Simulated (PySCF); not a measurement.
PySCF input for isocyanic acid cation (CHNO), SMILES N=C=O (connectivity only; charge and spin as stated), charge +1, multiplicity 2, CAM-B3LYP/def2-TZVPD. Coordinates come from a B3LYP-D3(BJ)/def2-TZVP optimisation. The spin state was assumed, not searched.

```python
import numpy as np
from pyscf import gto, scf, dft, lo
from pyscf.data import radii
from pyscf.prop.polarizability import uks as pol

mol = gto.M(
    atom='''
    N     0.13145902   -1.17754803    0.00000000
    C    -0.03361370    0.07206466    0.00000000
    O    -0.00978084    1.20916010    0.00000000
    H    -0.64028415   -1.86283254    0.00000000
    ''',
    basis='def2-TZVPD',
    charge=1,
    spin=1,
    max_memory=1600,
    verbose=4,
)
mf = dft.UKS(mol, xc='cam-b3lyp').density_fit(auxbasis='def2-universal-jkfit')
mf.grids.level = 3
mf.conv_tol = 1e-10
mf.max_cycle = 100
mf.kernel()
fine, coarse = mf.grids, dft.Grids(mol).set(level=1).build(with_non0tab=True)
for _ in range(3):  # follow internal instabilities
    mf.grids = coarse
    mo, _, stable, _ = mf.stability(return_status=True, nroots=4)
    mf.grids = fine
    if stable:
        break
    mf.kernel(mf.make_rdm1(mo, mf.mo_occ))
mf.analyze()

# [left out here: the lines that compute and print the populations, bond orders and multipoles]
```

Program output:

```
[...]
MO #111 energy= 5.41107013549199   | 5.42873901919246   occ= 0 | 0
MO #112 energy= 5.52643106359506   | 5.53532786207091   occ= 0 | 0
MO #113 energy= 6.12739652953225   | 6.1606022033837    occ= 0 | 0
MO #114 energy= 6.13229090252693   | 6.16641065238243   occ= 0 | 0
MO #115 energy= 6.3454394139325    | 6.36778346647105   occ= 0 | 0
MO #116 energy= 6.38614093659849   | 6.39047002068143   occ= 0 | 0
MO #117 energy= 6.58966267627457   | 6.61358422019119   occ= 0 | 0
MO #118 energy= 6.60731315271197   | 6.61603078567319   occ= 0 | 0
MO #119 energy= 6.87341341751378   | 6.8846390303268    occ= 0 | 0
MO #120 energy= 7.16508568915564   | 7.17241710442944   occ= 0 | 0
MO #121 energy= 23.3911476508853   | 23.3884388522276   occ= 0 | 0
MO #122 energy= 32.0271381178592   | 32.0461278521681   occ= 0 | 0
MO #123 energy= 43.8927069416244   | 43.9026468029237   occ= 0 | 0

To work with the spin densities directly, `use mulliken_meta_spin()` only printing them here.

 ** Mulliken spin pop alpha/beta on meta-lowdin orthogonal AOs **
 ** Mulliken Spin Density (per AO)  **
spin_pop of  0 N 1s       -0.00001
spin_pop of  0 N 2s        0.02728
spin_pop of  0 N 3s       -0.00021
spin_pop of  0 N 4s       -0.00001
spin_pop of  0 N 5s       -0.00002
spin_pop of  0 N 6s       -0.00000
spin_pop of  0 N 2px       0.01586
spin_pop of  0 N 2py       0.01429
spin_pop of  0 N 2pz       0.75866
spin_pop of  0 N 3px      -0.00021
spin_pop of  0 N 3py       0.00004
spin_pop of  0 N 3pz       0.00036
spin_pop of  0 N 4px       0.00003
spin_pop of  0 N 4py      -0.00002
spin_pop of  0 N 4pz       0.00008
spin_pop of  0 N 3dxy      0.00011
spin_pop of  0 N 3dyz      0.00119
spin_pop of  0 N 3dz^2    -0.00053
spin_pop of  0 N 3dxz      0.00109
spin_pop of  0 N 3dx2-y2    0.00027
spin_pop of  0 N 4dxy     -0.00001
spin_pop of  0 N 4dyz     -0.00002
spin_pop of  0 N 4dz^2     0.00005
spin_pop of  0 N 4dxz      0.00014
spin_pop of  0 N 4dx2-y2    0.00003
spin_pop of  0 N 5dxy     -0.00005
spin_pop of  0 N 5dyz      0.00018
spin_pop of  0 N 5dz^2    -0.00000
spin_pop of  0 N 5dxz      0.00000
spin_pop of  0 N 5dx2-y2   -0.00000
spin_pop of  0 N 4f-3      0.00003
spin_pop of  0 N 4f-2      0.00000
spin_pop of  0 N 4f-1     -0.00014
spin_pop of  0 N 4f+0      0.00003
spin_pop of  0 N 4f+1     -0.00011
spin_pop of  0 N 4f+2      0.00009
spin_pop of  0 N 4f+3      0.00001
spin_pop of  1 C 1s        0.00000
spin_pop of  1 C 2s       -0.01750
spin_pop of  1 C 3s       -0.00016
spin_pop of  1 C 4s        0.00002
spin_pop of  1 C 5s        0.00002
spin_pop of  1 C 6s       -0.00000
spin_pop of  1 C 2px      -0.02625
spin_pop of  1 C 2py      -0.01081
spin_pop of  1 C 2pz      -0.09729
spin_pop of  1 C 3px       0.00001
spin_pop of  1 C 3py      -0.00035
spin_pop of  1 C 3pz       0.00079
spin_pop of  1 C 4px       0.00000
spin_pop of  1 C 4py       0.00001
spin_pop of  1 C 4pz       0.00002
spin_pop of  1 C 3dxy     -0.00037
spin_pop of  1 C 3dyz      0.00260
spin_pop of  1 C 3dz^2    -0.00001
spin_pop of  1 C 3dxz     -0.00000
spin_pop of  1 C 3dx2-y2    0.00004
spin_pop of  1 C 4dxy      0.00008
spin_pop of  1 C 4dyz      0.00044
spin_pop of  1 C 4dz^2     0.00001
spin_pop of  1 C 4dxz      0.00002
spin_pop of  1 C 4dx2-y2   -0.00002
spin_pop of  1 C 5dxy      0.00003
spin_pop of  1 C 5dyz      0.00015
spin_pop of  1 C 5dz^2     0.00002
spin_pop of  1 C 5dxz      0.00001
spin_pop of  1 C 5dx2-y2    0.00004
spin_pop of  1 C 4f-3      0.00007
spin_pop of  1 C 4f-2      0.00000
spin_pop of  1 C 4f-1     -0.00010
spin_pop of  1 C 4f+0      0.00004
spin_pop of  1 C 4f+1      0.00000
spin_pop of  1 C 4f+2      0.00007
spin_pop of  1 C 4f+3      0.00002
spin_pop of  2 O 1s       -0.00000
spin_pop of  2 O 2s        0.00575
spin_pop of  2 O 3s       -0.00019
spin_pop of  2 O 4s       -0.00000
spin_pop of  2 O 5s       -0.00001
spin_pop of  2 O 6s       -0.00001
spin_pop of  2 O 2px       0.01032
spin_pop of  2 O 2py       0.00383
spin_pop of  2 O 2pz       0.32875
spin_pop of  2 O 3px       0.00016
spin_pop of  2 O 3py       0.00019
spin_pop of  2 O 3pz       0.00102
spin_pop of  2 O 4px      -0.00005
spin_pop of  2 O 4py      -0.00001
spin_pop of  2 O 4pz       0.00006
spin_pop of  2 O 5px      -0.00001
spin_pop of  2 O 5py      -0.00001
spin_pop of  2 O 5pz       0.00001
spin_pop of  2 O 3dxy      0.00003
spin_pop of  2 O 3dyz      0.00102
spin_pop of  2 O 3dz^2     0.00007
spin_pop of  2 O 3dxz      0.00000
spin_pop of  2 O 3dx2-y2   -0.00001
spin_pop of  2 O 4dxy      0.00000
spin_pop of  2 O 4dyz      0.00011
spin_pop of  2 O 4dz^2     0.00003
spin_pop of  2 O 4dxz      0.00000
spin_pop of  2 O 4dx2-y2   -0.00002
spin_pop of  2 O 5dxy     -0.00004
spin_pop of  2 O 5dyz      0.00000
spin_pop of  2 O 5dz^2     0.00000
spin_pop of  2 O 5dxz      0.00000
spin_pop of  2 O 5dx2-y2    0.00000
spin_pop of  2 O 4f-3     -0.00000
spin_pop of  2 O 4f-2      0.00000
spin_pop of  2 O 4f-1     -0.00004
spin_pop of  2 O 4f+0     -0.00001
spin_pop of  2 O 4f+1     -0.00001
spin_pop of  2 O 4f+2      0.00004
spin_pop of  2 O 4f+3     -0.00000
spin_pop of  3 H 1s       -0.02092
spin_pop of  3 H 2s       -0.00034
spin_pop of  3 H 3s       -0.00001
spin_pop of  3 H 2px      -0.00019
spin_pop of  3 H 2py       0.00001
spin_pop of  3 H 2pz       0.00021
spin_pop of  3 H 3px      -0.00001
spin_pop of  3 H 3py      -0.00002
spin_pop of  3 H 3pz       0.00013
 ** Mulliken Spin Density (per atom)  **
spin density of  0 N =      0.81849
spin density of  1 C =     -0.14836
spin density of  2 O =      0.35099
spin density of  3 H =     -0.02113
 ** Mulliken pop alpha/beta on meta-lowdin orthogonal AOs **
 ** Mulliken pop       alpha | beta **
pop of  0 N 1s        0.99995 | 0.99996
pop of  0 N 2s        0.71081 | 0.68354
pop of  0 N 3s        0.00280 | 0.00301
pop of  0 N 4s        0.00098 | 0.00099
pop of  0 N 5s        0.00056 | 0.00058
pop of  0 N 6s        0.00010 | 0.00011
pop of  0 N 2px       0.76175 | 0.74590
pop of  0 N 2py       0.60365 | 0.58936
pop of  0 N 2pz       0.82571 | 0.06705
pop of  0 N 3px       0.00148 | 0.00169
pop of  0 N 3py       0.00317 | 0.00313
pop of  0 N 3pz       0.00151 | 0.00115
pop of  0 N 4px       0.00045 | 0.00042
pop of  0 N 4py       0.00078 | 0.00080
pop of  0 N 4pz       0.00016 | 0.00008
pop of  0 N 3dxy      0.00209 | 0.00198
pop of  0 N 3dyz      0.00123 | 0.00004
pop of  0 N 3dz^2     0.00183 | 0.00237
pop of  0 N 3dxz      0.00114 | 0.00005
pop of  0 N 3dx2-y2    0.00332 | 0.00304
pop of  0 N 4dxy      0.00024 | 0.00025
pop of  0 N 4dyz      0.00017 | 0.00019
pop of  0 N 4dz^2     0.00028 | 0.00022
pop of  0 N 4dxz      0.00014 | 0.00000
pop of  0 N 4dx2-y2    0.00034 | 0.00031
pop of  0 N 5dxy      0.00036 | 0.00041
pop of  0 N 5dyz      0.00044 | 0.00026
pop of  0 N 5dz^2     0.00020 | 0.00020
pop of  0 N 5dxz      0.00000 | 0.00000
pop of  0 N 5dx2-y2    0.00036 | 0.00036
pop of  0 N 4f-3      0.00040 | 0.00037
pop of  0 N 4f-2      0.00001 | 0.00000
pop of  0 N 4f-1      0.00012 | 0.00026
pop of  0 N 4f+0      0.00004 | 0.00001
pop of  0 N 4f+1      0.00008 | 0.00019
pop of  0 N 4f+2      0.00010 | 0.00000
pop of  0 N 4f+3      0.00033 | 0.00032
pop of  1 C 1s        0.99995 | 0.99994
pop of  1 C 2s        0.38817 | 0.40567
pop of  1 C 3s        0.00691 | 0.00706
pop of  1 C 4s        0.00130 | 0.00128
pop of  1 C 5s        0.00043 | 0.00042
pop of  1 C 6s        0.00004 | 0.00004
pop of  1 C 2px       0.36373 | 0.38998
pop of  1 C 2py       0.45265 | 0.46347
pop of  1 C 2pz       0.35576 | 0.45306
pop of  1 C 3px       0.00532 | 0.00532
pop of  1 C 3py       0.00713 | 0.00748
pop of  1 C 3pz       0.00530 | 0.00452
pop of  1 C 4px       0.00014 | 0.00014
pop of  1 C 4py       0.00153 | 0.00152
pop of  1 C 4pz       0.00018 | 0.00016
pop of  1 C 3dxy      0.00246 | 0.00283
pop of  1 C 3dyz      0.00282 | 0.00022
pop of  1 C 3dz^2     0.00037 | 0.00038
pop of  1 C 3dxz      0.00001 | 0.00001
pop of  1 C 3dx2-y2    0.00119 | 0.00115
pop of  1 C 4dxy      0.00089 | 0.00081
pop of  1 C 4dyz      0.00083 | 0.00040
pop of  1 C 4dz^2     0.00003 | 0.00003
pop of  1 C 4dxz      0.00002 | 0.00000
pop of  1 C 4dx2-y2    0.00007 | 0.00009
pop of  1 C 5dxy      0.00028 | 0.00024
pop of  1 C 5dyz      0.00029 | 0.00015
pop of  1 C 5dz^2     0.00024 | 0.00021
pop of  1 C 5dxz      0.00001 | 0.00000
pop of  1 C 5dx2-y2    0.00065 | 0.00062
pop of  1 C 4f-3      0.00175 | 0.00168
pop of  1 C 4f-2      0.00000 | 0.00000
pop of  1 C 4f-1      0.00098 | 0.00108
pop of  1 C 4f+0      0.00037 | 0.00033
pop of  1 C 4f+1      0.00005 | 0.00005
pop of  1 C 4f+2      0.00065 | 0.00058
pop of  1 C 4f+3      0.00088 | 0.00086
pop of  2 O 1s        0.99997 | 0.99997
pop of  2 O 2s        0.82798 | 0.82223
pop of  2 O 3s        0.00393 | 0.00412
pop of  2 O 4s        0.00032 | 0.00033
pop of  2 O 5s        0.00041 | 0.00042
pop of  2 O 6s        0.00015 | 0.00016
pop of  2 O 2px       0.75297 | 0.74265
pop of  2 O 2py       0.75527 | 0.75144
pop of  2 O 2pz       0.79420 | 0.46545
pop of  2 O 3px       0.00423 | 0.00407
pop of  2 O 3py       0.00204 | 0.00185
pop of  2 O 3pz       0.00476 | 0.00374
pop of  2 O 4px       0.00016 | 0.00021
pop of  2 O 4py       0.00078 | 0.00078
pop of  2 O 4pz       0.00014 | 0.00008
pop of  2 O 5px       0.00002 | 0.00003
pop of  2 O 5py       0.00013 | 0.00014
pop of  2 O 5pz       0.00001 | 0.00001
pop of  2 O 3dxy      0.00269 | 0.00266
pop of  2 O 3dyz      0.00278 | 0.00176
pop of  2 O 3dz^2     0.00195 | 0.00188
pop of  2 O 3dxz      0.00000 | 0.00000
pop of  2 O 3dx2-y2    0.00568 | 0.00568
pop of  2 O 4dxy      0.00009 | 0.00009
pop of  2 O 4dyz      0.00011 | 0.00000
pop of  2 O 4dz^2     0.00035 | 0.00032
pop of  2 O 4dxz      0.00000 | 0.00000
pop of  2 O 4dx2-y2    0.00099 | 0.00100
pop of  2 O 5dxy      0.00026 | 0.00029
pop of  2 O 5dyz      0.00019 | 0.00019
pop of  2 O 5dz^2     0.00008 | 0.00008
pop of  2 O 5dxz      0.00000 | 0.00000
pop of  2 O 5dx2-y2    0.00023 | 0.00023
pop of  2 O 4f-3      0.00034 | 0.00034
pop of  2 O 4f-2      0.00000 | 0.00000
pop of  2 O 4f-1      0.00017 | 0.00021
pop of  2 O 4f+0      0.00004 | 0.00005
pop of  2 O 4f+1      0.00000 | 0.00001
pop of  2 O 4f+2      0.00011 | 0.00007
pop of  2 O 4f+3      0.00017 | 0.00017
pop of  3 H 1s        0.29556 | 0.31648
pop of  3 H 2s        0.00414 | 0.00448
pop of  3 H 3s        0.00289 | 0.00290
pop of  3 H 2px       0.00042 | 0.00061
pop of  3 H 2py       0.00118 | 0.00117
pop of  3 H 2pz       0.00027 | 0.00006
pop of  3 H 3px       0.00029 | 0.00030
pop of  3 H 3py       0.00055 | 0.00057
pop of  3 H 3pz       0.00048 | 0.00036
In total            11.00000 | 10.00000
 [note: PySCF takes these on meta-Lowdin orbitals]
 ** Mulliken atomic charges   ( Nelec_alpha | Nelec_beta ) **
charge of  0N =     -0.03568  (     3.92709      3.10859 )
charge of  1C =      0.64484  (     2.60340      2.75176 )
charge of  2O =      0.02354  (     4.16373      3.81273 )
charge of  3H =      0.36729  (     0.30579      0.32692 )

WARN: System has nonzero charge 1; the dipole moment is origin-dependent.
Location of origin: [0. 0. 0.]

Dipole moment(X, Y, Z, Debye): -1.46234, -2.79870,  0.00000
Mulliken charges [-0.0704  0.6153  0.0617  0.3934] spin [ 0.8032 -0.1273  0.3435 -0.0195]
lowdin charges [ 0.4559 -0.0894  0.446   0.1875] spin [0.6502 0.0681 0.2694 0.0122]
meta_lowdin charges [-0.0357  0.6448  0.0235  0.3673] spin [ 0.8185 -0.1484  0.351  -0.0211]
bond order N1-C2: Mayer 1.573, Wiberg (Lowdin) 2.209
bond order N1-O3: Mayer 0.248, Wiberg (Lowdin) 0.545
bond order C2-O3: Mayer 2.190, Wiberg (Lowdin) 3.068
bond order N1-H4: Mayer 0.789, Wiberg (Lowdin) 0.934
bond order C2-H4: Mayer 0.035, Wiberg (Lowdin) 0.231
dipole / D [-1.4623 -2.7987  0.    ] traceless quadrupole (Buckingham) / D A [[-3.0277  4.2819 -0.    ]
 [ 4.2819  6.0922  0.    ]
 [-0.      0.     -3.0645]]
ESP charges [-0.1206  0.6722  0.0196  0.4287]
Isotropic polarizability 18.1648345086
Polarizability anisotropy 17.0028890721
```

The run converged.

Cost: roughly 40 core-seconds.
